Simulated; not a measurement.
The numbers below are computed, except where a source is named.
The terbium ion Tb4+, 61 electrons, occupied as [Xe] 4f7.

Level of theory: scalar-relativistic Kohn-Sham, PBE, spin-polarised, spherical densities, finite nucleus; open shells are filled with parallel spins first (spin-orbit coupling, left out, can overturn this in heavy ions); Fermi nuclear charge, rms radius 5.06 fm (a radial shooting solver on a logarithmic mesh with Libxc functionals).

Energy parts (eV):
total: -318514.64
kinetic: 342777.59
electron-nucleus: -775179.73
Hartree: 120810.68
exchange-correlation: -6923.19

Orbitals (lengths in bohr, moments of r in powers of bohr; <r^-3> diverges for s and p1/2):
[
 {"orbital": "1s up", "occ.": "1", "eigenvalue (eV)": "-51903.83", "<r^-3>": "-"},
 {"orbital": "1s down", "occ.": "1", "eigenvalue (eV)": "-51903.83", "<r^-3>": "-"},
 {"orbital": "2s up", "occ.": "1", "eigenvalue (eV)": "-8648.836", "<r^-3>": "-"},
 {"orbital": "2s down", "occ.": "1", "eigenvalue (eV)": "-8648.775", "<r^-3>": "-"},
 {"orbital": "2p up", "occ.": "3", "eigenvalue (eV)": "-7691.671", "<r^-3>": "12100"},
 {"orbital": "2p down", "occ.": "3", "eigenvalue (eV)": "-7691.629", "<r^-3>": "12100"},
 {"orbital": "3s up", "occ.": "1", "eigenvalue (eV)": "-1962.540", "<r^-3>": "-"},
 {"orbital": "3s down", "occ.": "1", "eigenvalue (eV)": "-1959.575", "<r^-3>": "-"},
 {"orbital": "3p up", "occ.": "3", "eigenvalue (eV)": "-1667.293", "<r^-3>": "2552"},
 {"orbital": "3p down", "occ.": "3", "eigenvalue (eV)": "-1664.341", "<r^-3>": "2559"},
 {"orbital": "3d up", "occ.": "5", "eigenvalue (eV)": "-1282.041", "<r^-3>": "342.9"},
 {"orbital": "3d down", "occ.": "5", "eigenvalue (eV)": "-1279.783", "<r^-3>": "343.9"},
 {"orbital": "4s up", "occ.": "1", "eigenvalue (eV)": "-434.4414", "<r^-3>": "-"},
 {"orbital": "4s down", "occ.": "1", "eigenvalue (eV)": "-427.7838", "<r^-3>": "-"},
 {"orbital": "4p up", "occ.": "3", "eigenvalue (eV)": "-336.8850", "<r^-3>": "575.9"},
 {"orbital": "4p down", "occ.": "3", "eigenvalue (eV)": "-330.3040", "<r^-3>": "574.3"},
 {"orbital": "4d up", "occ.": "5", "eigenvalue (eV)": "-202.8572", "<r^-3>": "65.22"},
 {"orbital": "4d down", "occ.": "5", "eigenvalue (eV)": "-196.3773", "<r^-3>": "64.87"},
 {"orbital": "4f up", "occ.": "7", "eigenvalue (eV)": "-56.5496", "<r^-3>": "9.612"},
 {"orbital": "4f down", "occ.": "0", "eigenvalue (eV)": "-50.6339", "<r^-3>": "9.275"},
 {"orbital": "5s up", "occ.": "1", "eigenvalue (eV)": "-94.3990", "<r^-3>": "-"},
 {"orbital": "5s down", "occ.": "1", "eigenvalue (eV)": "-91.2891", "<r^-3>": "-"},
 {"orbital": "5p up", "occ.": "3", "eigenvalue (eV)": "-69.1993", "<r^-3>": "90.47"},
 {"orbital": "5p down", "occ.": "3", "eigenvalue (eV)": "-66.9063", "<r^-3>": "84.78"}
]

The highest occupied level is 4f up at -56.550 eV. Summed over all electrons, <r^2> = 31.53 bohr^2, which gives a Langevin (diamagnetic) susceptibility term of -25 x 10^-6 cm^3/mol. The spin density at the nucleus is 1.65 e/bohr^3 (1s 0.02, 2s -1.18, 3s -19.72, 4s 3.93, 5s 18.60). Spin moment in Bohr magnetons: 7.

Run time: the calculation behind this took 0.33 s (wall time) on one thread (processor not recorded).
